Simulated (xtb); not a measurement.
A geometry relaxed with GFN2-xTB in xtb, charge 0, multiplicity 1:

```xyz
8

C     -1.4744    -0.1362     0.3687
C     -0.0775    -0.0072     0.0624
C      1.0974     0.1013    -0.1953
C      2.4213     0.2236    -0.4857
N      3.5395     0.3269    -0.7309
H     -1.7127    -1.1782     0.5827
H     -2.0727     0.1986    -0.4788
H     -1.7209     0.4710     1.2399
```

Question: Write the SMILES and the bond lengths and angles.

Answer: `CC#CC#N`
Bonded distances (Å): C1–C2 1.436, C1–H6 1.090, C1–H7 1.090, C1–H8 1.090, C2–C3 1.208, C3–C4 1.361, C4–N5 1.149. Bond angles (°): C2–C1–H6 109.9, C2–C1–H7 109.9, C2–C1–H8 109.9, H6–C1–H7 109.0, H6–C1–H8 109.0, H7–C1–H8 109.0, C1–C2–C3 180.0, C2–C3–C4 180.0, C3–C4–N5 180.0.
